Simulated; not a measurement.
Geometry optimisation, RKS PBE-D4/STO-3G.

Input:

```yaml
crystal:
  periodic: [false, false, false]
  atoms:
    - { symbol: F, position_ang: [0.8813, -1.7121, 2.1393] }
    - { symbol: C, position_ang: [0.6559, -0.324, 1.8689] }
    - { symbol: Si, position_ang: [1.1621, 0.0534, 0.1019] }
    - { symbol: C, position_ang: [0.2139, -0.9134, -1.1101] }
    - { symbol: Si, position_ang: [-1.4702, -0.0273, -1.3777] }
    - { symbol: Al, position_ang: [-0.6848, 2.0192, -0.5648] }
    - { symbol: O, position_ang: [1.1167, 1.7513, -0.1901] }
    - { symbol: H, position_ang: [-0.3712, -0.0391, 1.993] }
    - { symbol: H, position_ang: [1.2793, 0.2893, 2.6182] }
    - { symbol: H, position_ang: [2.5961, -0.3728, -0.0092] }
    - { symbol: H, position_ang: [0.6658, -0.9786, -2.055] }
    - { symbol: H, position_ang: [-0.0282, -1.941, -0.7093] }
    - { symbol: H, position_ang: [-2.5748, -0.5248, -0.499] }
    - { symbol: H, position_ang: [-1.8826, 0.0195, -2.7612] }
    - { symbol: H, position_ang: [-1.5813, 2.6495, 0.5846] }
basis:
  gaussian: { orbitals: STO-3G }
hamiltonian:
  xc: pbe
  dispersion: d4
relax:
  f_tol: 0.015
  max_steps: 40
```

Command:

```bash
$ dft run input.yaml --threads 1 --pin off --max-ram 2048MiB --backend cpu --events-out ev --progress --plain --runs-dir out
```

Where does it end, and by what steps?

It did not converge within its limit. Limits of this set-up: minimal basis. After 39 steps the energy has fallen by 1.523 eV; H9 moved furthest, 1.66 Å.

| step | energy less start (eV) | largest force component (eV/Å) | accepted |
| --- | --- | --- | --- |
| 0 | 0.0000 | 3.720 | yes |
| 2 | -1.2141 | 0.545 | yes |
| 4 | -1.4016 | 0.363 | yes |
| 6 | -1.4685 | 0.262 | yes |
| 8 | -1.4994 | 0.123 | yes |
| 10 | -1.5030 | 0.041 | yes |
| 12 | -1.5039 | 0.021 | yes |
| 14 | -1.5047 | 0.100 | yes |
| 16 | -1.5055 | 0.121 | yes |
| 18 | -1.5067 | 0.186 | yes |
| 20 | -1.5087 | 0.110 | yes |
| 22 | -1.5106 | 0.086 | yes |
| 24 | -1.5011 | 0.584 | no |
| 26 | -1.5135 | 0.125 | yes |
| 28 | -1.5154 | 0.043 | yes |
| 30 | -1.5166 | 0.173 | yes |
| 32 | -1.5188 | 0.036 | yes |
| 34 | -1.5187 | 0.160 | no |
| 36 | -1.5213 | 0.088 | yes |
| 38 | -1.5223 | 0.022 | yes |
| 39 | -1.5227 | 0.041 | yes |

```xyz
15
Properties=species:S:1:pos:R:3
F 0.052 -1.589 2.206
C 1.072 -0.615 2.021
Si 1.027 0.205 0.270
C 0.032 -0.921 -0.895
Si -1.465 0.031 -1.599
Al -1.109 1.998 -0.474
O 0.329 1.773 0.423
H 0.986 0.181 2.812
H 2.080 -1.091 2.177
H 2.409 0.384 -0.184
H 0.682 -1.304 -1.697
H -0.303 -1.793 -0.309
H -2.682 -0.720 -1.307
H -1.352 0.064 -3.054
H -1.781 3.346 -0.362
```

Time of the run: 3.3 min on 1 thread of Arm Neoverse V2 (shared host), peak memory 0.19 GiB.
